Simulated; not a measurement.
The chlorine ion Cl+, configuration [Ne] 3s2 3p2 4f2 (not the ground configuration). All-electron calculation, scalar-relativistic Kohn-Sham, r2SCAN, spin-polarised, spherical densities, finite nucleus; open shells are filled with parallel spins first; meta-GGA in the generalised Kohn-Sham scheme; Fermi nuclear charge, rms radius 3.3654 fm. Program: a radial shooting solver on a logarithmic mesh with Libxc functionals.

Normalised radial functions P(r) = r R(r), r in bohr:

| r | 3p up | 4f up |
|---|---|---|
| 0.004519 | 0.0011 | 0.0000 |
| 0.005219 | 0.0015 | 0.0000 |
| 0.005979 | 0.0019 | 0.0000 |
| 0.006905 | 0.0025 | 0.0000 |
| 0.007975 | 0.0033 | 0.0000 |
| 0.009136 | 0.0043 | 0.0000 |
| 0.01055 | 0.0056 | 0.0000 |
| 0.01219 | 0.0073 | 0.0000 |
| 0.01396 | 0.0095 | 0.0000 |
| 0.01612 | 0.0124 | 0.0000 |
| 0.01862 | 0.0161 | 0.0000 |
| 0.02133 | 0.0206 | 0.0000 |
| 0.02464 | 0.0267 | 0.0000 |
| 0.02845 | 0.0345 | 0.0000 |
| 0.0326 | 0.0436 | 0.0000 |
| 0.03765 | 0.0557 | 0.0000 |
| 0.04348 | 0.0707 | 0.0000 |
| 0.04981 | 0.0879 | 0.0000 |
| 0.05753 | 0.1099 | 0.0000 |
| 0.06644 | 0.1361 | 0.0000 |
| 0.07612 | 0.1649 | 0.0000 |
| 0.0879 | 0.1996 | 0.0000 |
| 0.1015 | 0.2381 | 0.0000 |
| 0.1163 | 0.2772 | 0.0000 |
| 0.1343 | 0.3199 | 0.0000 |
| 0.1551 | 0.3610 | 0.0001 |
| 0.1777 | 0.3951 | 0.0001 |
| 0.2053 | 0.4217 | 0.0002 |
| 0.237 | 0.4331 | 0.0003 |
| 0.2716 | 0.4244 | 0.0005 |
| 0.3136 | 0.3890 | 0.0008 |
| 0.3622 | 0.3221 | 0.0012 |
| 0.415 | 0.2278 | 0.0019 |
| 0.4793 | 0.0961 | 0.0030 |
| 0.5535 | -0.0635 | 0.0046 |
| 0.6341 | -0.2325 | 0.0068 |
| 0.7323 | -0.4197 | 0.0102 |
| 0.8458 | -0.5982 | 0.0153 |
| 0.969 | -0.7397 | 0.0220 |
| 1.119 | -0.8438 | 0.0316 |
| 1.292 | -0.8850 | 0.0446 |
| 1.481 | -0.8605 | 0.0606 |
| 1.71 | -0.7723 | 0.0819 |
| 1.975 | -0.6369 | 0.1081 |
| 2.263 | -0.4883 | 0.1380 |
| 2.613 | -0.3347 | 0.1794 |
| 3.018 | -0.2065 | 0.2293 |
| 3.457 | -0.1177 | 0.2798 |
| 3.993 | -0.0574 | 0.3348 |
| 4.611 | -0.0243 | 0.3834 |
| 5.283 | -0.0094 | 0.4145 |
| 6.101 | -0.0028 | 0.4174 |
| 7.046 | -0.0007 | 0.3935 |
| 8.073 | -0.0001 | 0.3445 |
| 9.323 | 0.0000 | 0.2717 |
| 10.77 | 0.0000 | 0.1905 |
| 12.34 | 0.0000 | 0.1202 |
| 14.25 | 0.0000 | 0.0636 |
| 16.45 | 0.0000 | 0.0284 |
| 18.85 | 0.0000 | 0.0113 |
| 21.77 | 0.0000 | 0.0035 |

3p up: eigenvalue -37.553 eV, 1 radial node at r = 0.524 bohr, <r> = 1.52 bohr, 90 % of the charge inside 2.28 bohr. 4f up: eigenvalue -3.137 eV, 0 radial nodes, <r> = 6.69 bohr, 90 % of the charge inside 9.88 bohr.

The run behind this took 0.27 s on one thread (processor not recorded).
